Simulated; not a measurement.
Consider the cleavage of the B–Ga bond: `C[BH][Ga]([NH2])[OH]` + `BNC` → `BN(C)BC` + `[NH2][GaH][OH]`.

Gas-phase electronic energies from the program, PBE0-D4/def2-TZVP geometries. CCSD(T)/CBS is the MP2 limit (def2-TZVPP, def2-QZVPP) plus CCSD(T) − MP2 in def2-TZVPP, frozen cores. Functionals use def2-TZVPP. For Ga outer-core shells are correlated without core-valence functions, which leaves a few kJ/mol of doubt a bond. Scalar relativity is left out up to krypton. Each species was taken in one conformer, which may not be the lowest.

```csv
level,ΔE (kJ/mol)
r2SCAN,-107.5
HF/def2-TZVPP,-117.1
SCS-MP2/def2-TZVPP,-115.8
CCSD/def2-TZVPP,-111.1
```

Task: What does CCSD(T)/CBS give? (An estimate is asked.)

Result: the program gave: -108.5 kJ/mol. The listed levels differ from it by 1.0, -8.6, -7.3, -2.6 kJ/mol.

Largest T1 diagnostic among the species: 0.014.

From PBE to PBE0 (25 % exact exchange), in def2-TZVPP and without D4, ΔE moves by −6.5 kJ/mol. The D4 term adds −3.9 kJ/mol with B3LYP and −2.0 kJ/mol with PBE0; it sums over pairs of atoms, weighted by their polarisabilities, and B3LYP, whose exchange is more repulsive, gets the larger term.

B3LYP here is the variant with VWN-RPA as its local correlation; programs differ in this.

CCSD(T)/CBS has its own doubt, a few kJ/mol and more with outer-core shells, so smaller differences from it don't rank the levels.

Wall times of runs on species here (7 to 14 atoms): PBE0-D4/def2-TZVPP single point (4 runs), 0.85 to 5.5 s each on 2 to 4 threads; PBE0-D4/def2-TZVP vibrational analysis (3 runs), 28 to 56 s each on 2 to 4 threads, plus one NVIDIA H100 GPU for one of the runs. They ran on various AMD EPYC and Arm Neoverse processors (where recorded). Some hosts and some GPUs were shared, and the program was a development build.
